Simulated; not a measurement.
Values are calculated unless marked as measured or tabulated.
Problem. Isoelectronic series with 1 electrons, each ion in its NIST ground configuration. Level of theory: scalar-relativistic Kohn-Sham, BLYP, spin-polarised, spherical densities, finite nucleus; open shells are filled with parallel spins first (spin-orbit coupling, left out, can overturn this in heavy ions); Fermi nuclear charge, rms radius of each element as measured or else 0.836 A^(1/3) + 0.57 fm (a radial shooting solver on a logarithmic mesh with Libxc functionals). Total energies (hartree) and orbital eigenvalues (hartree):

ion    configuration  E (hartree)      1s up
C5+              1s1    -17.99287  -16.61769
S15+             1s1   -128.39773  -124.7087
Sc20+            1s1   -221.75684  -216.8959
Fe25+            1s1   -341.03401  -334.9864
Ga30+            1s1   -486.73588  -479.4825
Kr35+            1s1   -659.49927  -651.0168
Nb40+            1s1   -860.10563  -850.3659
Pd45+            1s1  -1089.49790  -1078.467
Sb50+            1s1  -1348.80865  -1336.447
Ba55+            1s1   -1639.3852  -1625.646
Pm60+            1s1   -1962.8349  -1947.664
Dy65+            1s1   -2321.0476  -2304.379
Lu70+            1s1   -2716.3294  -2698.088
Os75+            1s1   -3151.4460  -3131.541
Tl80+            1s1   -3629.6870  -3608.011
Rn85+            1s1   -4154.9370  -4131.362
Pa90+            1s1   -4732.4749  -4706.843

Estimate the row of Cm95+ (1s1).

Solution. E (hartree) -5368.0786; 1s up -5340.199.

Time and hardware: 18 timed runs behind this took 0.02 to 0.04 s of wall time each (median 0.03 s), on one thread (processor not recorded).
